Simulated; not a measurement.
Reactions of C₂H₁₀BNSi (`CBC(N)[SiH3]`).

Program: an electronic-structure code. Geometries: PBE0-D4/def2-TZVP. ΔE: electronic, gas phase. CCSD(T)/CBS is the MP2 limit (def2-TZVPP, def2-QZVPP) plus CCSD(T) − MP2 in def2-TZVPP, frozen cores. This one scheme is used for every species. Functionals use def2-TZVPP. For Ge outer-core shells are correlated without core-valence functions, which leaves a few kJ/mol of doubt a bond. Scalar relativity is left out up to krypton. Each species was taken in one conformer, which may not be the lowest.

```tsv
reaction	PBE0-D4 (kJ/mol)
`CBC(N)[SiH3]` + CH₄ → `CBC(C)N` + SiH₄	57
`CBC(N)[SiH3]` + `[SiH3][GeH3]` → `C[BH][GeH2][SiH3]` + `NC[SiH3]`	29
`CBC(N)[SiH3]` + `C[SiH2]N` → `CBN[SiH2]C` + `NC[SiH3]`	-109
`CBC(N)[SiH3]` + `N[SiH2][SiH2]Cl` → `[SiH3]N[SiH2][SiH2]Cl` + `CBCN`	-39
`CBC(N)[SiH3]` + `F[SiH](F)F` → `CB[Si](F)(F)F` + `NC[SiH3]`	43
`CBC(N)[SiH3]` + `C1=NC1` → `[SiH3]C1C=N1` + `CBCN`	22
`CBC(N)[SiH3]` + HCl → `CBC([SiH3])Cl` + NH₃	-15
`CBC(N)[SiH3]` → `CBCN` + `[SiH2]`	258
`CBC(N)[SiH3]` + `C#CO` → `C#COC(N)[SiH3]` + `BC`	78
`CBC(N)[SiH3]` + `OCO` → `CBOCO` + `NC[SiH3]`	-111
```

(1) Give the CCSD(T)/CBS values in the same order. (Best estimate.)

Largest T1 diagnostic: 0.014, for `[SiH2]`.

## Answers

(1) Computed: 52, 25, -113, -46, 47, 17, -20, 244, 74, -117 kJ/mol.

Wall-clock times of runs on species here (2 to 15 atoms): PBE0-D4/def2-TZVPP single point (25 runs), 0.2 to 10 s each; PBE0-D4/def2-TZVP vibrational analysis (21 runs), 0.9 s to 4.2 min each. They ran on 2 to 4 threads of various AMD EPYC, Arm Neoverse and Intel Xeon processors (where recorded). Some hosts were shared, so the times are rough. The program was a development build.
